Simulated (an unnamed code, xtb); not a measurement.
# Relative energy of two structures of C4H5BO

Structure X is a singlet given by its coordinates and structure Y is `BC#CCC=O`, a singlet. Both are isolated molecules in the gas phase, relaxed with PBE0-D3(BJ)/def2-SVP; the shapes shown needn't be the lowest conformers.

X (Å):

| atom | x (Å) | y (Å) | z (Å) |
| --- | --- | --- | --- |
| C | 0.0407 | 0.2271 | 1.6156 |
| C | -1.1514 | 0.7696 | 1.1246 |
| C | -1.9705 | 0.5422 | 0.2054 |
| C | 0.0235 | -0.6075 | 2.8542 |
| B | -0.5851 | -0.5843 | 0.1961 |
| O | -0.9604 | -0.8906 | 3.4801 |
| H | 0.1218 | -0.3572 | -0.7579 |
| H | -0.9865 | -1.6853 | 0.4884 |
| H | 0.9733 | 0.7619 | 1.4050 |
| H | -2.8656 | 0.7065 | -0.3752 |
| H | 1.0367 | -0.9765 | 3.1521 |

Close contacts (Å): C1–C2 1.40, C1–C4 1.49, C1–B5 1.75, C2–C3 1.25, C2–B5 1.74, C3–B5 1.79, C4–O6 1.20, C1–H9 1.10, C3–H10 1.08, C4–H11 1.12, B5–H7 1.21, B5–H8 1.21.

Y (Å):

| atom | x (Å) | y (Å) | z (Å) |
| --- | --- | --- | --- |
| C | -0.0128 | 1.3397 | -0.3130 |
| C | 0.1102 | 0.3584 | 0.4085 |
| C | 0.2738 | -0.8314 | 1.2161 |
| C | 0.6651 | -2.0710 | 0.4215 |
| B | -0.1709 | 2.5524 | -1.1866 |
| O | 0.3359 | -3.1772 | 0.7372 |
| H | -0.8477 | 3.4807 | -0.8151 |
| H | 0.3785 | 2.6009 | -2.2608 |
| H | 1.0939 | -0.6535 | 1.9392 |
| H | -0.6204 | -1.0628 | 1.8176 |
| H | 1.3042 | -1.8699 | -0.4755 |

Energies in hartree; the thermal terms are from PBE0-D3(BJ)/def2-SVP harmonic frequencies (ideal gas, rigid rotor, one conformer each, 298.15 K, 1 atm) and include the zero-point energy:

```
                              X           Y
E, CCSD(T)/def2-SVP  −254.486698  −254.504503
    E, MP2/def2-SVP  −254.416577  −254.429684
  E, MP2/def2-TZVPP  −254.878726  −254.892965
  zero-point energy     0.078082     0.076800
       H(298 K) − E     0.085237     0.085100
       G(298 K) − E     0.048704     0.045060
```

Q: Correct the CCSD(T) difference for the basis set by the MP2 change, then work out ΔE, ΔE₀, ΔH and ΔG for X → Y in kcal/mol (1 Eh = 627.51 kcal/mol) and the equilibrium ratio [Y]/[X].

A: 1. Differences Y − X: CCSD(T) −0.017805, MP2 in the small set −0.013107, MP2 in the large set −0.014239 Eh.
2. ΔE = −0.017805 + (−0.014239 − (−0.013107)) = −0.018937 Eh = −11.88 kcal/mol.
3. ΔE₀ = ΔE + ΔZPE = −0.018937 + (−0.001282) Eh = −12.69 kcal/mol.
4. ΔH = ΔE + (−0.000137) Eh = −11.97 kcal/mol.
5. ΔG = ΔE + (−0.003644) Eh = −14.17 kcal/mol, so ΔS = (ΔH − ΔG)/T = +30.9 J/(mol K).
6. kT = 0.9442 mEh, so K = [Y]/[X] = exp(−ΔG/kT) = exp(+23.92) ≈ 2.4 × 10^10.

Structure Y is favoured at this temperature. An error of 1 kcal/mol in ΔG would change K by a factor of 5.4. Mirror images and further conformers aren't counted.

Other levels gave ΔE = −7.6 (PBE0-D3(BJ)/def2-SVP); −27.4 (HF/def2-SVP); −8.2 (MP2/def2-SVP); −11.2 (CCSD(T)/def2-SVP) kcal/mol. The correlated steps freeze 6 core orbitals. Programs: unnamed code.

Timing: 14 timed runs behind this (inputs of 11 atoms) took 0.19 s to 2.6 min of wall time each (median 9.3 s), on 2 threads of Intel Xeon Platinum 8259CL (Skylake/Cascade Lake). The hosts were shared, and the unnamed code was a development build.
